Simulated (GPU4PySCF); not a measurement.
Si(Me)(OEt)3 (C₇H₁₈O₃Si), SMILES CCO[Si](C)(OCC)OCC. Atoms are numbered in the order given.

```xyz
29

C     -2.4631    -2.8331     1.0364
C     -2.2157    -1.4789     0.4125
O     -0.8849    -1.4418    -0.0991
Si    -0.1788    -0.1241    -0.7595
C     -0.7576     0.2467    -2.4764
O     -0.5125     1.1108     0.2752
C     -0.0584     2.4455     0.0659
C     -0.2842     3.2478     1.3271
O      1.4263    -0.4125    -0.8583
C      2.2147    -0.8031     0.2681
C      3.6754    -0.7587    -0.1168
H     -1.7609    -3.0084     1.8540
H     -3.4800    -2.8901     1.4326
H     -2.3328    -3.6249     0.2959
H     -2.9298    -1.3000    -0.4035
H     -2.3461    -0.6794     1.1510
H     -0.2453     1.1207    -2.8867
H     -0.5574    -0.5972    -3.1402
H     -1.8318     0.4483    -2.4961
H      1.0077     2.4413    -0.2002
H     -0.6069     2.8932    -0.7739
H      0.0456     4.2803     1.1879
H     -1.3443     3.2532     1.5887
H      0.2723     2.8136     2.1601
H      2.0163    -0.1287     1.1119
H      1.9236    -1.8138     0.5767
H      3.8678    -1.4307    -0.9555
H      4.3008    -1.0653     0.7254
H      3.9640     0.2518    -0.4141
```

Geometry: r2SCAN-D4/def2-TZVP. The isomer is the one that the SMILES or the coordinates give; other isomers of the formula were not compared. Other conformers were not sampled.

Two levels are set side by side: PBE-D3(BJ)/def2-TZVP (GPU4PySCF) and r2SCAN-D4/def2-TZVP (GPU4PySCF). Each level has its own optimised geometry; the coordinates shown are those of the second. Frequencies come from the Hessian of GPU4PySCF at each geometry. Differences are taken from unrounded values.

```tsv
quantity	r2SCAN-D4
mean bond length (Å)	1.260
bond C1–C2 (Å)	1.511
bond C2–O3 (Å)	1.426
bond O3–Si4 (Å)	1.634
bond Si4–C5 (Å)	1.849
bond Si4–O6 (Å)	1.645
bond Si4–O9 (Å)	1.634
bond O6–C7 (Å)	1.425
bond C7–C8 (Å)	1.512
bond O9–C10 (Å)	1.429
bond C10–C11 (Å)	1.511
bond C1–H12 (Å)	1.092
bond C1–H13 (Å)	1.093
bond C1–H14 (Å)	1.092
bond C2–H15 (Å)	1.099
bond C2–H16 (Å)	1.096
bond C5–H17 (Å)	1.093
highest harmonic wavenumber (cm⁻¹)	3122
mean harmonic wavenumber (cm⁻¹)	1351
zero-point energy (kcal/mol)	156.44
```

### Question
What does PBE-D3(BJ) give, and how far is it from r2SCAN-D4? (The exact figures need the calculation; the answer reports its results.)

### Answer

```
quantity                            PBE-D3(BJ)  PBE-D3(BJ) minus r2SCAN-D4
----------------------------------  ----------  --------------------------
mean bond length (Å)                     1.267                       0.008
bond C1–C2 (Å)                           1.517                       0.005
bond C2–O3 (Å)                           1.432                       0.006
bond O3–Si4 (Å)                          1.649                       0.015
bond Si4–C5 (Å)                          1.860                       0.011
bond Si4–O6 (Å)                          1.661                       0.016
bond Si4–O9 (Å)                          1.649                       0.015
bond O6–C7 (Å)                           1.431                       0.005
bond C7–C8 (Å)                           1.517                       0.005
bond O9–C10 (Å)                          1.435                       0.006
bond C10–C11 (Å)                         1.516                       0.005
bond C1–H12 (Å)                          1.099                       0.007
bond C1–H13 (Å)                          1.100                       0.007
bond C1–H14 (Å)                          1.099                       0.007
bond C2–H15 (Å)                          1.106                       0.007
bond C2–H16 (Å)                          1.103                       0.007
bond C5–H17 (Å)                          1.099                       0.006
highest harmonic wavenumber (cm⁻¹)        3064                         -58
mean harmonic wavenumber (cm⁻¹)           1316                         -35
zero-point energy (kcal/mol)            152.42                       -4.02
```
